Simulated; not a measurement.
Species: the thorium ion Th3+. Configuration: [Rn] 7p1 (not the ground configuration). Method: Dirac Kohn-Sham, LDA (Slater exchange, VWN5 correlation), spin-unpolarised, spherical densities, point nucleus; open shells are shared between the two j in proportion to 2j + 1; computed with a radial shooting solver on a logarithmic mesh with Libxc functionals.

Normalised radial functions P(r) = r R(r) (large component), r in bohr:

```
   r/bohr * 7p3/2 (the largest magnitude, 0.587, reaches the edge; | marks zero)
 0.001058                             *
 0.001696                             *
 0.002742                             *
 0.004431                             *
 0.007103                             |*
  0.01148                             | *
  0.01855                             |  *
  0.02974                             |  *
  0.04806                             | *
  0.07768                           * |
   0.1245                        *    |
   0.2013                             | *
   0.3252                             |     *
   0.5214                      *      |
   0.8427                         *   |
    1.362                             |              *
    2.183                             *
    3.528  *                          |
    5.702             *               |
    9.141                            *|
```

7p3/2: eigenvalue -17.360 eV, 5 radial nodes at r = 0.0640, 0.180, 0.413, 0.923, 2.20 bohr, <r> = 4.07 bohr, 90 % of the charge inside 5.68 bohr.

Run time: the calculation behind this needed 0.27 s on one thread of Arm Neoverse N1. The host was shared with other jobs, which can slow a run.
